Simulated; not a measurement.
The neptunium ion Np+, 92 electrons, occupied as [Rn] 5f4 6d1 7s1. Method: scalar-relativistic Kohn-Sham, PBEsol, spin-polarised, spherical densities, point nucleus; open shells are filled with parallel spins first (spin-orbit coupling, left out, can overturn this in heavy ions); computed with a radial shooting solver on a logarithmic mesh with Libxc functionals.

Unscreened Slater integrals over Kohn-Sham orbitals (hartree). They are taken over the spin-up orbitals.

F0(6d,6d): 0.31617
F2(6d,6d): 0.16577
F4(6d,6d): 0.10949
F0(6d,7s): 0.27301
G2(6d,7s): 0.10776
F0(6d,5f): 0.39023
F2(6d,5f): 0.13086
F4(6d,5f): 0.070710
G1(6d,5f): 0.084850
G3(6d,5f): 0.060985
G5(6d,5f): 0.045217
F0(6d,6p): 0.37600
F2(6d,6p): 0.17083
G1(6d,6p): 0.17971
G3(6d,6p): 0.11225
F0(7s,7s): 0.24910
F0(7s,5f): 0.31085
G3(7s,5f): 0.023018
F0(7s,6p): 0.30260
G1(7s,6p): 0.031880
F0(5f,5f): 0.65951
F2(5f,5f): 0.32220
F4(5f,5f): 0.20812
F6(5f,5f): 0.15194
F0(5f,6p): 0.55714
F2(5f,6p): 0.25553
G2(5f,6p): 0.18268
G4(5f,6p): 0.13236
F0(6p,6p): 0.50726
F2(6p,6p): 0.27679

Derived for the open shells (J is the average intra-shell exchange parameter used in DFT+U). 5f: F4/F2 = 0.646, F6/F2 = 0.472, J = (286 F2 + 195 F4 + 250 F6)/6435 = 0.02653 hartree. 6d: Racah B = F2/49 - 5 F4/441 = 0.002142 hartree, C = 35 F4/441 = 0.008689 hartree, C/B = 4.06, F4/F2 = 0.660, J = (F2 + F4)/14 = 0.01966 hartree.

Time and hardware: the calculation behind this took 0.53 s of wall time on one thread (processor not recorded).
